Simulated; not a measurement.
```yaml
crystal:
  periodic: [false, false, false]
  atoms:
    - {symbol: C, position_ang: [0.236628, 2.491029, -0.295901]}
    - {symbol: C, position_ang: [0.534261, 1.347959, -0.027283]}
    - {symbol: B, position_ang: [0.852305, -0.078245, 0.291384]}
    - {symbol: Si, position_ang: [-0.571299, -1.481983, 0.015476]}
    - {symbol: H, position_ang: [-0.016692, 3.499628, -0.529574]}
    - {symbol: H, position_ang: [1.940525, -0.344346, 0.708424]}
    - {symbol: H, position_ang: [-1.049211, -1.443575, -1.395495]}
    - {symbol: H, position_ang: [-0.104790, -2.861471, 0.318057]}
    - {symbol: H, position_ang: [-1.733226, -1.175296, 0.897914]}
basis:
  gaussian: {orbitals: aug-cc-pVTZ}
total_charge: -2
hamiltonian: {xc: {name: wB97X-V}}
output: {forces: true}
```

```sh
$ dft run in.yaml --threads 2 --pin off --events-out ev --progress --plain --max-ram 4352MiB
```

Shortened log:

```
Functional definition: wB97X-V
1295 factors; their error is unknown
529 factors; integrals over basis functions are off by at most 2.6e-5 eV
mean field evaluation 1: about -10697.7661 eV, gradient 2.6e1 eV
mean field evaluation 2: about -10693.2012 eV, gradient 4.9e1 eV
mean field evaluation 4: about -10701.8748 eV, gradient 7.1e0 eV
mean field evaluation 8: about -10702.2714 eV, gradient 1.1e0 eV
mean field evaluation 16: about -10702.8142 eV, gradient 3.5e-1 eV
mean field evaluation 32: about -10702.6681 eV, gradient 3.7e0 eV
a density is far from that of the atoms, so the factors are made again for it
1847 factors; integrals over basis functions are off by at most 1.3e-3 eV
576 factors; integrals over basis functions are off by at most 2.6e-5 eV
mean field -10702.81711797 eV, -393.3212744554 hartree, gradient 3.4e-5 eV, S^2 0.000000; 0 other end points of the search recorded, 0 dependent functions left out
reference -10702.81711664 eV, -393.3212744064 hartree; 19, 19 occupied and 284, 284 virtual orbitals, 1847 factors
Total energy: -10702.81711664 eV, -393.3212744064 hartree
Atom 0 at     0.236628     2.491029    -0.295901 Å, force    -0.102769     1.241142    -0.102042 eV/Å
Atom 1 at     0.534261     1.347959    -0.027283 Å, force    -0.145270    -0.598125     0.216344 eV/Å
Atom 2 at     0.852305    -0.078245     0.291384 Å, force     0.250975    -0.596425    -0.351014 eV/Å
Atom 3 at    -0.571299    -1.481983     0.015476 Å, force     0.895454     0.862469    -0.142655 eV/Å
Atom 4 at    -0.016692     3.499628    -0.529574 Å, force    -0.032043    -0.239654    -0.053791 eV/Å
Atom 5 at     1.940525    -0.344346     0.708424 Å, force     0.056575    -0.022250     0.261875 eV/Å
Atom 6 at    -1.049211    -1.443575    -1.395495 Å, force    -0.309030    -0.248952    -0.010875 eV/Å
Atom 7 at    -0.104790    -2.861471     0.318057 Å, force    -0.113256    -0.280556     0.028040 eV/Å
Atom 8 at    -1.733226    -1.175296     0.897914 Å, force    -0.500636    -0.117648     0.154118 eV/Å
Dipole moment:    -1.211537    -2.633791     0.573706 e Å
```

Question: What is wrong with this run?

Answer: The charge is far from anything that the molecule holds. The calculation finished and met its thresholds. The result belongs to that input, not to the molecule as meant.
